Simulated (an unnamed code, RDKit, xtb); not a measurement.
Molecule: sum formula BBrF2, net charge 0, singlet state. SMILES: FB(Br)F

Atoms: B1, F2, F3, Br4. Bonds: B1-F2, B1-F3, B1-Br4.

Optimised bond lengths (Å) and angles (degrees) at several levels: GFN-FF with xtb; UFF with RDKit; GFN1-xTB with xtb; GFN2-xTB with xtb; B3LYP-D3(BJ)/def2-TZVP with the unnamed code.

| coordinate | GFN-FF | UFF | GFN1-xTB | GFN2-xTB | B3LYP-D3(BJ)/def2-TZVP |
|---|---|---|---|---|---|
| B1-F2 | 1.333 | 1.444 | 1.318 | 1.306 | (withheld) |
| B1-Br4 | 1.989 | 1.999 | 1.920 | 1.848 | (withheld) |
| F2-B1-F3 | 122.1 | 120.0 | 117.1 | 117.2 | (withheld) |
| F2-B1-Br4 | 118.9 | 120.0 | 121.4 | 121.4 | (withheld) |

Task: Complete the blanks.

Result: 
- B1-F2, B3LYP-D3(BJ)/def2-TZVP: 1.313
- B1-Br4, B3LYP-D3(BJ)/def2-TZVP: 1.914
- F2-B1-F3, B3LYP-D3(BJ)/def2-TZVP: 119.2
- F2-B1-Br4, B3LYP-D3(BJ)/def2-TZVP: 120.4
